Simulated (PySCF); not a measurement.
C₂H₆N, charge -1, singlet, geometry from GFN2-xTB (a state made from the parent by changing its charge) (in this run its highest filled SCF level lies above zero, so its values depend strongly on the basis, on diffuse functions most of all), atoms displaced at random by about 0.03 Å a coordinate; PySCF with TPSS/6-31G, gradient.

Input for PySCF:
```python
from pyscf import gto, scf, dft

mol = gto.Mole()
mol.atom = '''
    C    -1.29020019    0.31566177    0.01852501
    C     0.20785068   -0.40862605   -0.27933118
    N     1.33867456    0.25383541    0.08924902
    H    -2.10834517   -0.16048696   -0.30868860
    H    -1.21033385    1.28006608   -0.33461679
    H    -1.40189789    0.37045214    1.14817116
    H    -0.03059296   -1.51859673    0.14396597
    H     0.17549960   -0.55449642   -1.35823157
    H     1.35682488    0.31955634    1.16085533
'''
mol.basis = '6-31g'
mol.charge = -1
mol.verbose = 3
mol.build()

mf = dft.RKS(mol)
mf.xc = 'tpss'
mf.grids.level = 0
mf.kernel()
g = mf.nuc_grad_method()
g.grid_response = True
grad = g.kernel()
```

Task: Write the output that PySCF gives for this input, abridged.

Result: 
```
converged SCF energy = -134.495156180009
--------------- RKS gradients ---------------
         x                y                z
0 C    -0.0769899280     0.0101743246    -0.0708904090
1 C     0.0508839759     0.0293950614    -0.0129527063
2 N    -0.0313723479    -0.0203402887    -0.0262222953
3 H     0.0687025464     0.0437605539     0.0354714037
4 H    -0.0023597072    -0.0514894597     0.0200413643
5 H    -0.0033563069    -0.0017008157     0.0144813967
6 H    -0.0033865638    -0.0138282708     0.0062021756
7 H    -0.0020763260     0.0030224644     0.0174766022
8 H    -0.0000453424     0.0010064306     0.0163924682
----------------------------------------------
```
